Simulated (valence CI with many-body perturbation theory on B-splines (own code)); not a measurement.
## Sensitivity of CI+MBPT for Er46+

Calculated by valence CI with perturbative core correlation (CI+MBPT): four valence electrons over a frozen Dirac-Fock core [Ar], a basis of 6 s, 6 p, 5 d, 5 f, 1 g functions for each j, with the one-electron correlation potential Σ1 (screened to all orders), the two-electron term Σ2, the three-electron term Σ3, Breit, model QED; selected single and double excitations, second order for the rest, scaled by the run's own slope (own B-spline code, finite nucleus).

The last digits are not significant, and no measured levels were compared; by estimate large intervals hold to a few tenths of a per cent, small ones and those within an open d or f shell to about a per cent. Only levels of the ground parity were solved; by the run's estimate the other parity begins above the list, which can be wrong where configurations are misplaced.

The reference run has the lowest level (3d3/2^4) J=0 and an ionisation energy of 3916.80 eV. Its largest variational space holds 8003 state functions.

Levels are named by their leading jj configuration (3d3/2^4 stands for four electrons in 3d with j = 3/2), which in mixed levels can hold well under half, so a name can repeat and another be missing. Letters in brackets count levels of one name in rising energy.

Changed runs:
A. logarithmic knot step 0.27 → 0.2
B. scale of Σ1 1 → 0; scale of Σ2 1 → 0; three-electron term on → off
C. hole-hole ladder in Σ2 on → off
D. scale of Σ2 1 → -1 (bad on purpose)

Excitation energies of the reference run in cm⁻¹, and shifts in cm⁻¹:

```tsv
Level	Reference	A	B	C	D
(3d3/2^3 3d5/2) J=1	327953	+0.3	-6603	-4564	-7559
(3d3/2^3 3d5/2) J=4	416462	+0.3	-5302	-6231	-7519
(3d3/2^3 3d5/2) J=2	430216	+0.3	-4756	-3858	-3497
(3d3/2^3 3d5/2) J=3	457164	+0.3	-3876	-4408	-3190
(3d3/2^2 3d5/2^2) J=0 [a]	719928	+0.6	-8158	-4120	-9728
(3d3/2^2 3d5/2^2) J=2 [a]	730786	+0.6	-9287	-5320	-8354
(3d3/2^2 3d5/2^2) J=4 [a]	740926	+0.6	-11545	-9246	-14332
(3d3/2^2 3d5/2^2) J=3 [a]	755511	+0.6	-9456	-7955	-10130
(3d3/2^2 3d5/2^2) J=5	785140	+0.6	-11309	-11327	-14470
(3d3/2^2 3d5/2^2) J=6	806618	+0.6	-12319	-13313	-17087
(3d3/2^2 3d5/2^2) J=1	816304	+0.6	-6490	-3765	-3397
(3d3/2^2 3d5/2^2) J=4 [b]	845429	+0.6	-6703	-7332	-7473
Ionisation energy (eV)	3916.80	+0.0014	-11.29	-1.08	-17.02
```

Cost: 5 timed runs behind this needed 13 to 15 s of wall time each (median 13 s), on one thread of Intel Xeon 6975P-C (Granite Rapids). The hosts were shared, so the times are rough.
